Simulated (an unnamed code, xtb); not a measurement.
## Ligand exchange: BrF + KOH → HOF + KBr

Species: BrF (bromine fluoride), singlet; KOH `[OH][K]`, singlet; HOF (hypofluorous acid) `OF`, singlet; KBr, singlet. The partners trade Br for OH: F–Br and K–OH bonds give way to F–OH and K–Br.

Shapes, held fixed at every level: PBE0-D4/def2-TZVP. Programs: unnamed code, xtb 6.7.1. The zero-point and thermal change to 298 K, harmonic and unscaled (PBE0-D4/def2-TZVP), is +3.7 kJ/mol.

| level | kind | ΔH(298 K) (kJ/mol) | less CCSD(T)/def2-TZVPP | core time (sum over the molecules) |
| --- | --- | --- | --- | --- |
| GFN1-xTB | semi-empirical | +76.7 | +82.8 | – |
| SPW92/def2-TZVPP | LDA | +11.0 | +17.1 | 3.6 s |
| r2SCAN-D4/def2-TZVPP | meta-GGA | -6.9 | -0.8 | 13 s |
| PBE0-D4/def2-TZVPP | global hybrid | -7.7 | -1.6 | 6.8 s |
| wB97X-V/def2-TZVPP | range-separated hybrid | -4.2 | +1.9 | 23 s |
| MP2/def2-SVP | perturbation theory | -33.9 | -27.8 | – |
| CCSD(T)/def2-SVP | coupled cluster or CI | -41.8 | -35.7 | 3.6 s |
| CCSD/def2-TZVPP | coupled cluster or CI | -7.0 | -0.9 | – |
| CCSD(T)/def2-TZVPP | coupled cluster or CI | -6.1 | 0.0 | 12 s |

The highest level, CCSD(T)/def2-TZVPP, gives ΔH(298 K) = -6.1 kJ/mol; the levels span -41.8 to +76.7. They disagree on the sign: 2 of 9 are positive. GFN1-xTB strays far from the other rows. The column of differences is taken from that level and isn't an error. No measured value is set beside it here. Relativity is left out for Br. Outer-core shells of Br, K are correlated, in sets that cover them unevenly. Core time is wall time times threads, on shared x86 and Arm servers, and rough.

Run times, on various AMD EPYC and Arm Neoverse processors (where recorded): PBE0-D4/def2-TZVP vibrational analysis in the unnamed code (4 runs, 2 to 3 atoms), 3.3 to 13 s each on 2 threads. The times give a sense of scale, and aren't a controlled comparison. Some hosts were shared, and the unnamed code was a development build.
